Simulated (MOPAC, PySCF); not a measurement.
C5H6BN, SMILES `c1(ccncc1)B`, neutral singlet in the gas phase. 

Cartesian coordinates (Å):
SMILES: Bc1ccncc1
```xyz
13

B      2.2113    -0.1125    -0.0508
C      0.6660    -0.0339    -0.0153
C     -0.1421    -1.1745    -0.2015
C     -1.5328    -1.0524    -0.1609
N     -2.1581     0.1098     0.0495
C     -1.4092     1.2021     0.2284
C     -0.0128     1.1824     0.2051
H      2.8722     0.8835     0.1123
H      2.7596    -1.1700    -0.2417
H      0.3158    -2.1511    -0.3772
H     -2.1713    -1.9319    -0.3044
H     -1.9479     2.1414     0.3990
H      0.5493     2.1071     0.3574
```
Charge 0, spin multiplicity 1.

All levels are single points at this geometry (B3LYP-D3(BJ)/def2-SVP); Pople sets use spherical d functions. Orbital energies aren't observables, and empty levels follow the basis.

```csv
level,HOMO (eV),LUMO (eV),gap (eV),dipole (D),"vertical IE, Delta-SCF (eV)"
M06-2X/def2-TZVP in PySCF,-8.88,-1.71,7.17,1.11,9.85
PBE-D3(BJ)/def2-TZVP in PySCF,-6.09,-3.47,2.61,0.66,9.28
B3LYP/3-21G in PySCF,-6.82,-2.48,4.34,0.80,–
B3LYP/6-311+G** in PySCF,-7.41,-2.79,4.62,1.03,–
BP86/6-31G* in PySCF,-5.90,-3.25,2.65,0.60,–
PBE/6-31G* in PySCF,-5.78,-3.17,2.61,0.59,9.11
HF/3-21G in PySCF,-9.72,1.21,10.93,1.31,–
HF/6-31G* in PySCF,-9.40,1.31,10.72,1.29,–
HF/STO-3G in PySCF,-8.15,4.53,12.67,1.28,–
AM1 in MOPAC,-10.02,-0.36,9.67,1.42,–
PM3 in MOPAC,-10.23,-1.10,9.14,0.55,–
PM6 in MOPAC,-10.12,-1.16,8.96,1.86,–
PM7 in MOPAC,-10.22,-1.35,8.87,2.11,–
```
